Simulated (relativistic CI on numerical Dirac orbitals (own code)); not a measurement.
## What each ingredient does to the levels of Cn73+

Base calculation: Dirac-Coulomb-Breit CI, orbitals from a KLI potential per configuration, model QED, unscaled Slater integrals.

Configurations in the expansion (outside the closed core [Ar] 3d10): 4s²4p⁶4d³, 4s²4p⁶4d²4f, 4s²4p⁵4d⁴, 4s²4p⁵4d³4f, 4s4p⁶4d⁴, 4s4p⁶4d³4f, 4s²4p⁶4d4f5s, 4s²4p⁶4d²5s, 4s²4p⁶4d²5p, 4s²4p⁵4d³5s, 4s²4p⁶4d²5f, 4s²4p⁶4d5s5p, 4s4p⁶4d²4f5s, 4p⁶4d⁴4f, 4s²4p⁶4d²6s, 4s²4p⁶4d²6p, 4s²4p⁶4d²6f, 4s²4p⁶4d²7p, 4s²4p⁶4d4f², 4s²4p⁶4f³, 4s²4p⁵4d4f³, 4s4p⁶4d4f³, 4s²4p⁶4f²5s, 4p⁶4d⁵, 4p⁵4d⁶, 4p⁵4d⁵4f, 4s²4p⁶4d5s², 4s²4p⁶4f5s², 4s²4p⁵4d4f5s², 4s4p⁶4d4f5s². Double excitations out of closed p, d and f shells are left out; levels of such configurations are missing from the list, as are those of other unlisted configurations, and high levels can miss mixing partners. These lack a partner that the ground configuration has and come out too high: 4s²4p⁶4d²5p, 4s²4p⁵4d³5s, 4s²4p⁶4d²5f, 4s²4p⁶4d²6s, 4s²4p⁶4d²6p.

Variants: (1) configuration mixing switched off; (2) one mean potential for all configurations. Shifts of the energy above 4s²4p⁶4d³ ²D3/2, in eV, for the lowest level and the first level of each name with at least 55 % of one term (blank where a level changes its place among those of its configuration and J or its character, or is not in the variant):

```tsv
Level	Base	Δ(1)	Δ(2)
4s²4p⁶4d³ ²D3/2	0.000	0.000	0.000
4s²4p⁶4d³ ⁴F5/2	153.242	+0.015	+0.003
4s²4p⁶4d³ ⁴F7/2	312.736	+0.026	+0.006
4s²4p⁶4d³ ²H11/2	323.330	+0.246	+0.005
4s²4p⁶4d³ ²F7/2	329.533	+0.364	+0.004
4s²4p⁶4d²4f ⁴I°9/2	514.307	-4.115	-0.438
4s²4p⁵4d⁴ ²K°15/2	633.758	-4.583	-0.345
```

At this charge energies of transitions that change n are usually good to better than 1 %, and those within a shell (Δn = 0) to a few per cent.

Ionisation energy from the two ground configurations alone: base 5685.59 eV.

LS names give the leading component of a level, which can be under half, so a name can repeat, a term be missing and a line seem to break the LS rules.

Timing: 3 timed runs behind this needed 8.5 to 9 s of wall time each, on one thread of Intel Xeon 6975P-C (Granite Rapids). The hosts were shared, so the times are rough.
